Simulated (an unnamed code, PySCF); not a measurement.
Al(H)(OH)2(AsH3) (AlAsH₆O₂), SMILES [AsH3].[OH][AlH][OH] (of its parts, which are bonded in the computed structure), neutral, multiplicity 1.

The structure is a stationary point at B3LYP-D3(BJ)/def2-SVP. The structure was generated by enumeration; whether it is a known compound was not checked. Other conformers were not sampled.

Vertical ionisation energy (IE) and electron affinity (EA) in eV. Rows of orbital energies are one-electron estimates. Where ΔSCF, EOM or ADC give a negative EA the extra electron is unbound and the value depends on the basis.

```tsv
level	IE	EA
−ε(HOMO), −ε(LUMO), HF/def2-TZVP (PySCF)	10.82	-2.92
−ε(HOMO), −ε(LUMO), PBE/def2-TZVP (PySCF)	6.44	0.94
ΔSCF, CAM-B3LYP/def2-SVPD (unnamed code), final states of multiplicity 2 and 2	10.05	-1.01
ΔSCF, PBE/def2-SVPD (unnamed code), final states of multiplicity 2 and 2	9.28	-0.71
```

What vertical singlet–triplet gap does ΔSCF give with CAM-B3LYP/def2-SVPD (unnamed code) and with PBE/def2-SVPD (unnamed code)? (An estimate is asked for; the answer gives what the named calculation found.)

6.17 and 5.45 eV (triplet above singlet where positive).
